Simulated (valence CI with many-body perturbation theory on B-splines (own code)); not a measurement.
**Rn55+ in three bases**

Calculated by configuration interaction combined with many-body perturbation theory (CI+MBPT): three valence electrons over a frozen Dirac-Fock core [Ar] 3d10, radial functions for each j: 9 s, 9 p, 8 d, 6 f, 3 g, 1 h, with the one-electron correlation potential Σ1, the two-electron term Σ2, the three-electron term Σ3, Breit, model QED; selected CI, second order for the rest, scaled by the run's own slope (own B-spline code, finite nucleus).

The last digits are not significant, and no measured levels were compared; by estimate large intervals hold to a few tenths of a per cent, small ones and those within an open d or f shell to about a per cent.

The reference run has the lowest level (4s^2 4p1/2) J=1/2 and an ionisation energy of 3511.46 eV. Its largest variational space holds 8670 state functions.

Levels are named by their leading jj configuration (3d3/2^4 stands for four electrons in 3d with j = 3/2), which in mixed levels can hold well under half, so a name can repeat and another be missing. Letters in brackets count levels of one name in rising energy.

Changed runs:
A. basis 6 s, 6 p, 5 d, 3 f, 1 g
B. basis 5 s, 5 p, 4 d, 2 f

Excitation energies of the reference run in cm⁻¹, and shifts in cm⁻¹:

```csv
Level,Reference,A,B
(4s 4p1/2^2) J=1/2,1044160,-11,+31
(4s^2 4p3/2) J=3/2,1769880,-52,-128
(4s 4p1/2 4p3/2) J=3/2 [a],2673930,-214,-712
(4s 4p1/2 4p3/2) J=5/2,2760860,-75,-177
(4s 4p1/2 4p3/2) J=3/2 [b],2878900,+8.9,+171
(4s 4p1/2 4p3/2) J=1/2,2898070,+9.4,+192
(4s^2 4d3/2) J=3/2,3425940,+126,+847
(4s^2 4d5/2) J=5/2,3777820,+60,+584
(4p1/2^2 4p3/2) J=3/2,3917900,-65,-108
(4s 4p1/2 4d3/2) J=3/2 [a],4248990,-166,-366
(4s 4p1/2 4d3/2) J=5/2,4328760,-46,+120
(4s 4p1/2 4d3/2) J=1/2,4458610,+77,+774
Ionisation energy (eV),3511.46,-0.029,-0.09
```

Cost: 3 timed runs behind this needed 17 to 31 s of wall time each, on one thread of Arm Neoverse V2. The hosts were shared, so the times are rough.
